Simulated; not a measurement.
Reactions of C₂H₅F₃Si (`CC[Si](F)(F)F`).

Gas-phase electronic energies from the program, PBE0-D4/def2-TZVP geometries. CCSD(T)/CBS is the MP2 limit (def2-TZVPP, def2-QZVPP) plus CCSD(T) − MP2 in def2-TZVPP, frozen cores. This one scheme is used for every species. Functionals use def2-TZVPP. Elements past krypton have def2 core potentials. For I, In, Se, Sn outer-core shells are correlated without core-valence functions, which leaves a few kJ/mol of doubt a bond. Scalar relativity is left out up to krypton. Each species was taken in one conformer, which may not be the lowest.

| reaction | ωB97M-V (kJ/mol) | r2SCAN-D4 (kJ/mol) |
| --- | --- | --- |
| `CC[Si](F)(F)F` + `[CH3][SnH]([OH])[F]` → `CC[O][SnH]([CH3])[F]` + `F[SiH](F)F` | 94 | 93 |
| `CC[Si](F)(F)F` + `NC[SeH]` → `CNC[SeH]` + `C[Si](F)(F)F` | 13 | 11 |
| `CC[Si](F)(F)F` + `[SiH3]S` → `CS[SiH3]` + `C[Si](F)(F)F` | 0 | -3 |
| `CC[Si](F)(F)F` + `F[Si](F)(F)S` → `F[Si](F)(F)S[Si](F)(F)F` + `CC` | -42 | -48 |
| `CC[Si](F)(F)F` + `CCC#N` → `CCC(C)C#N` + `F[SiH](F)F` | 44 | 47 |
| `CC[Si](F)(F)F` + H₂S → `F[Si](F)(F)S` + `CC` | -45 | -50 |
| `CC[Si](F)(F)F` + `[F][In]([F])[I]` → `F[Si](F)(F)I` + `C[CH2][In]([F])[F]` | 83 | 81 |
| `CC[Si](F)(F)F` + CH₃SH → `CS[Si](F)(F)F` + `CC` | -48 | -54 |

Question: Give the CCSD(T)/CBS values in the same order. (Best estimate.)

Answer: The calculation gave: 90, 13, 0, -42, 38, -46, 80, -49 kJ/mol.

Largest T1 diagnostic: 0.015, for `C[CH2][In]([F])[F]`.

Wall-clock times of runs on species here: PBE0-D4/def2-TZVP vibrational analysis (18 runs), 2.9 s to 4.7 min each. They ran on 2 to 4 threads of various AMD EPYC, Arm Neoverse and Intel Xeon processors (where recorded), plus one NVIDIA H100 GPU for 2 of the runs. Some shared hosts and GPUs; development build.
